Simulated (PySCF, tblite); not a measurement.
Isomers of C6H10N2OSi. Computed with GFN2-xTB (tblite): harmonic, unscaled wavenumbers at the GFN2-xTB geometry, gas phase. This tight-binding method is rough: wavenumbers can miss measured ones by several per cent, in bad cases by 10 to 20. Modes of hydrogen on silicon can be 10 to 20 % off. One conformer each.

Electronic energies: PBE0/pcSseg-1 single points on the GFN2-xTB geometries (PySCF, gas phase).

```csv
SMILES,"electronic energy, lowest = 0 (kcal/mol)"
C=C([SiH2]N)C(=O)CCC#N,10.2
CC(=O)[SiH2]NC/C=C\C#N,22.1
C=CCN([SiH2]C#N)C(C)=O,0.0
```

How do GFN2-xTB zero-point energies change the relative energies?

```json
{"SMILES": "C=CCN([SiH2]C#N)C(C)=O", "ZPE (kcal/mol)": "92.6", "of it from modes above 1550 cm⁻¹": "49.5", "electronic (kcal/mol)": "0.0", "with ZPE, lowest = 0 (kcal/mol)": "0.0", "lowest mode (cm⁻¹)": "35", "rings": "0"}
{"SMILES": "C=C([SiH2]N)C(=O)CCC#N", "ZPE (kcal/mol)": "91.8", "of it from modes above 1550 cm⁻¹": "50.4", "electronic (kcal/mol)": "10.2", "with ZPE, lowest = 0 (kcal/mol)": "9.5", "lowest mode (cm⁻¹)": "6i", "rings": "0"}
{"SMILES": "CC(=O)[SiH2]NC/C=C\\C#N", "ZPE (kcal/mol)": "91.8", "of it from modes above 1550 cm⁻¹": "49.6", "electronic (kcal/mol)": "22.1", "with ZPE, lowest = 0 (kcal/mol)": "21.3", "lowest mode (cm⁻¹)": "9", "rings": "0"}
```

The zero-point energies span 0.8 kcal/mol, from `CC(=O)[SiH2]NC/C=C\C#N` to `C=CCN([SiH2]C#N)C(C)=O`. Slightly imaginary modes are left out of the zero-point energy: `C=C([SiH2]N)C(=O)CCC#N` 6.0i cm⁻¹. The order is unchanged.

And how do the electronic energies of GFN2-xTB itself compare?

`C=CCN([SiH2]C#N)C(C)=O` 0.0; `C=C([SiH2]N)C(=O)CCC#N` 18.2; `CC(=O)[SiH2]NC/C=C\C#N` 22.3 kcal/mol, lowest = 0. Against the energies above, taken from the same isomer `C=CCN([SiH2]C#N)C(C)=O`, the largest difference is 8.0 kcal/mol.

Wall times with 20 atoms in the input: PBE0/pcSseg-1 NMR shielding in PySCF (3 runs), 96 s to 1.9 min each. They ran on one thread of Arm Neoverse N1. The times give a sense of scale. The hosts were shared with other jobs.
